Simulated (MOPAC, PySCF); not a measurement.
[Nb(Cl)3(CH3)2], neutral singlet in the gas phase. 

Z-matrix (Å, degrees):
```
Nb
C 1 2.1776
H 2 1.1090 1 115.01
H 2 1.1101 3 108.89 1 123.27
H 2 1.1128 3 108.64 4 119.04
C 1 2.1825 2 77.47 3 66.50
H 6 1.1076 1 112.50 2 41.33
H 6 1.1106 7 110.12 4 -145.48
H 6 1.1113 7 108.84 8 -118.34
Cl 1 2.2749 2 102.33 3 172.35
Cl 1 2.3256 2 83.73 3 -70.91
Cl 1 2.3410 2 144.40 3 10.67
```
Charge 0, spin multiplicity 1.

All levels are single points at this geometry (BP86-D3(BJ)/def2-SVP); Pople sets use spherical d functions. Orbital energies aren't observables, and empty levels follow the basis.

```
level                                     HOMO (eV)  LUMO (eV)  gap (eV)  dipole (D)  vertical IE, Delta-SCF (eV)
----------------------------------------  ---------  ---------  --------  ----------  ---------------------------
B3LYP-D3(BJ)/def2-TZVP in PySCF               -7.89      -3.66      4.23        2.16                            –
TPSSh-D3(BJ)/def2-TZVP in PySCF               -7.43      -3.90      3.53        2.12                            –
B3LYP/6-311+G** (LANL2DZ on Nb) in PySCF      -8.06      -4.07      3.99        2.47                            –
B3LYP/6-31G* (LANL2DZ on Nb) in PySCF         -7.95      -3.95      4.00        2.74                         9.88
B3LYP/LANL2DZ in PySCF                        -8.15      -4.15      4.01        3.08                            –
BP86/6-31G* (LANL2DZ on Nb) in PySCF          -6.97      -4.60      2.37        2.50                            –
SVWN5/6-31G* (LANL2DZ on Nb) in PySCF         -6.94      -4.63      2.31        2.51                         9.58
HF/6-31G* (LANL2DZ on Nb) in PySCF           -11.37      -0.39     10.97        3.75                            –
PM7 in MOPAC                                  -9.68      -0.47      9.20        4.98                            –
```
